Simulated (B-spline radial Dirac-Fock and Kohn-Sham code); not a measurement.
Elastic scattering of 5.03 keV electrons by the Rn atom

Method: relativistic (Dirac) partial waves in the static field of the Dirac-Fock atom with Furness-McCarthy exchange, without polarisation or absorption potentials. Computed with a radial finite-basis atomic code.

| θ (°) | dσ/dΩ (a₀²/sr) | Sherman function |
| --- | --- | --- |
| 5 | 44.7 | 0.000 |
| 10 | 6.30 | -0.001 |
| 15 | 1.92 | -0.004 |
| 20 | 0.869 | -0.003 |
| 25 | 0.461 | 0.005 |
| 30 | 0.275 | 0.020 |
| 35 | 0.181 | 0.033 |
| 40 | 0.126 | 0.033 |
| 45 | 0.0916 | 0.015 |
| 50 | 0.0695 | -0.021 |
| 55 | 0.0554 | -0.066 |
| 60 | 0.0464 | -0.102 |
| 65 | 0.0407 | -0.113 |
| 70 | 0.0369 | -0.093 |
| 75 | 0.0339 | -0.047 |
| 80 | 0.0312 | 0.016 |
| 85 | 0.0284 | 0.087 |
| 90 | 0.0251 | 0.158 |
| 95 | 0.0215 | 0.224 |
| 100 | 0.0177 | 0.275 |
| 105 | 0.0142 | 0.296 |
| 110 | 0.0114 | 0.257 |
| 115 | 0.00982 | 0.125 |
| 120 | 0.00982 | -0.075 |
| 125 | 0.0118 | -0.232 |
| 130 | 0.0159 | -0.288 |
| 135 | 0.0222 | -0.276 |
| 140 | 0.0304 | -0.238 |
| 145 | 0.0402 | -0.196 |
| 150 | 0.0509 | -0.157 |
| 155 | 0.0619 | -0.122 |
| 160 | 0.0723 | -0.092 |
| 165 | 0.0814 | -0.066 |
| 170 | 0.0884 | -0.043 |
| 175 | 0.0929 | -0.021 |

The total elastic cross section is 5.34 a₀², the first transport cross section 0.459 a₀² and the second, weighted with (3/2) sin²θ, 0.570 a₀². The mean deflection is ⟨1 − cos θ⟩ = 0.0859, and 3.0 % of the collisions scatter beyond 90°.

On this grid of angles the cross section has a minimum near 115°.

Phase shifts modulo π (rad) for κ = −1 to −5: -0.932, 0.289, -1.248, 0.650, -0.269.
